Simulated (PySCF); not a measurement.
Someone meant to run B3LYP/def2-SVP (PySCF) on Cl3La (SMILES [Cl][La]([Cl])[Cl]), singlet, geometry from GFN2-xTB (such geometries of metal compounds can be far from the true shape) (core potentials on La).

Here is a job for PySCF.
```python
from pyscf import gto, scf, dft

mol = gto.M(
    atom='''
La    0.193340   -0.190468   -0.615242
Cl   -1.969263   -0.822093    0.457095
Cl   -0.103013    2.176902    0.115127
Cl    1.424017   -0.716180    1.490647
''',
    basis='def2-svp',
    ecp={'La': 'def2-svp'},
    charge=0,
    spin=0,
    verbose=3,
    unit='Bohr',
)

mf = dft.RKS(mol)
mf.xc = 'b3lyp'
mf.kernel()
```

It wrote (shortened):

```
converged SCF energy = -1404.63256640551
```

Problem. What went wrong, and how is it mended?

Solution. unit='Bohr' was typed over coordinates in ångström. The run ends without an error, but with the wrong result: -1404.63257 Eh against -1412.04509 Eh for the correct input (7.41 Eh). Signs: nuclear repulsion 469.15 Eh in place of 248.26 Eh. Mend: drop the unit.
```diff
     spin=0,
-    unit='Bohr',
 )
```
